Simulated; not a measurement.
Values are calculated unless marked as measured or tabulated.
Sg+, 105 electrons, occupied as [Rn] 5f14 6d3 7s2.

Level of theory: non-relativistic Kohn-Sham, MS2 meta-GGA, spin-polarised, spherical densities, point nucleus; open shells are filled with parallel spins first (spin-orbit coupling, left out, can overturn this in heavy ions); meta-GGA in the generalised Kohn-Sham scheme; relativity is left out, which matters for an element this heavy (a radial shooting solver on a logarithmic mesh with Libxc functionals).

Energy parts (hartree):
part                       energy
total                 -35927.5387
kinetic                35921.2585
electron-nucleus      -85195.3059
Hartree                13894.0513
exchange-correlation    -547.5426

Orbitals (lengths in bohr, moments of r in powers of bohr):
1s up: occ. 1; eigenvalue (hartree) -4957.129; <r> 0.01425; <r^4> 1.849e-07
1s down: occ. 1; eigenvalue (hartree) -4957.129; <r> 0.01425; <r^4> 1.849e-07
2s up: occ. 1; eigenvalue (hartree) -885.2683; <r> 0.05932; <r^4> 0.00002827
2s down: occ. 1; eigenvalue (hartree) -885.2656; <r> 0.05932; <r^4> 0.00002827
2p up: occ. 3; eigenvalue (hartree) -860.2882; <r> 0.04995; <r^4> 0.00001740
2p down: occ. 3; eigenvalue (hartree) -860.2860; <r> 0.04995; <r^4> 0.00001740
3s up: occ. 1; eigenvalue (hartree) -234.0849; <r> 0.1461; <r^4> 0.0008703
3s down: occ. 1; eigenvalue (hartree) -234.0847; <r> 0.1461; <r^4> 0.0008703
3p up: occ. 3; eigenvalue (hartree) -221.5033; <r> 0.1381; <r^4> 0.0007449
3p down: occ. 3; eigenvalue (hartree) -221.5031; <r> 0.1381; <r^4> 0.0007449
3d up: occ. 5; eigenvalue (hartree) -198.1615; <r> 0.1190; <r^4> 0.0004615
3d down: occ. 5; eigenvalue (hartree) -198.1600; <r> 0.1190; <r^4> 0.0004614
4s up: occ. 1; eigenvalue (hartree) -64.03709; <r> 0.3038; <r^4> 0.01510
4s down: occ. 1; eigenvalue (hartree) -64.03617; <r> 0.3038; <r^4> 0.01510
4p up: occ. 3; eigenvalue (hartree) -57.92793; <r> 0.3013; <r^4> 0.01510
4p down: occ. 3; eigenvalue (hartree) -57.92651; <r> 0.3013; <r^4> 0.01510
4d up: occ. 5; eigenvalue (hartree) -46.52184; <r> 0.2933; <r^4> 0.01460
4d down: occ. 5; eigenvalue (hartree) -46.51941; <r> 0.2933; <r^4> 0.01460
4f up: occ. 7; eigenvalue (hartree) -30.52086; <r> 0.2727; <r^4> 0.01237
4f down: occ. 7; eigenvalue (hartree) -30.51831; <r> 0.2727; <r^4> 0.01237
5s up: occ. 1; eigenvalue (hartree) -14.95506; <r> 0.6041; <r^4> 0.2296
5s down: occ. 1; eigenvalue (hartree) -14.94983; <r> 0.6042; <r^4> 0.2296
5p up: occ. 3; eigenvalue (hartree) -12.36548; <r> 0.6218; <r^4> 0.2642
5p down: occ. 3; eigenvalue (hartree) -12.36048; <r> 0.6218; <r^4> 0.2640
5d up: occ. 5; eigenvalue (hartree) -7.72433; <r> 0.6664; <r^4> 0.3730
5d down: occ. 5; eigenvalue (hartree) -7.71900; <r> 0.6662; <r^4> 0.3719
5f up: occ. 7; eigenvalue (hartree) -2.00527; <r> 0.8166; <r^4> 1.090
5f down: occ. 7; eigenvalue (hartree) -1.99338; <r> 0.8130; <r^4> 1.057
6s up: occ. 1; eigenvalue (hartree) -2.45255; <r> 1.334; <r^4> 5.598
6s down: occ. 1; eigenvalue (hartree) -2.39818; <r> 1.326; <r^4> 5.472
6p up: occ. 3; eigenvalue (hartree) -1.69410; <r> 1.472; <r^4> 8.675
6p down: occ. 3; eigenvalue (hartree) -1.63151; <r> 1.463; <r^4> 8.526
6d up: occ. 3; eigenvalue (hartree) -0.58242; <r> 2.010; <r^4> 36.26
6d down: occ. 0; eigenvalue (hartree) -0.51078; <r> 2.043; <r^4> 41.69
7s up: occ. 1; eigenvalue (hartree) -0.41552; <r> 3.346; <r^4> 228.2
7s down: occ. 1; eigenvalue (hartree) -0.38789; <r> 3.489; <r^4> 269.9
7p up: occ. 0; eigenvalue (hartree) -0.26737; <r> 4.021; <r^4> 491.2
7p down: occ. 0; eigenvalue (hartree) -0.24992; <r> 4.179; <r^4> 576.8

The highest occupied level is 7s down at -10.555 eV. The configuration is held as typed, so some empty levels lie below it. Virial ratio -V/T = 2.00017. For comparison, the ionisation energy in NIST's Atomic Spectra Database is 17.1 eV (semi-empirical). In exact Kohn-Sham theory the highest level is minus the ionisation energy, but local and semilocal functionals leave it too shallow, through self-interaction and a potential that decays too fast; potentials with the right tail come closer. The spin density at the nucleus is 0.108 e/bohr^3 (1s -0.029, 2s -0.137, 3s -0.226, 4s 0.073, 5s 0.504, 6s -3.135, 7s 3.057).

Cost: the calculation behind this took 0.31 s (wall time) on one thread (processor not recorded).
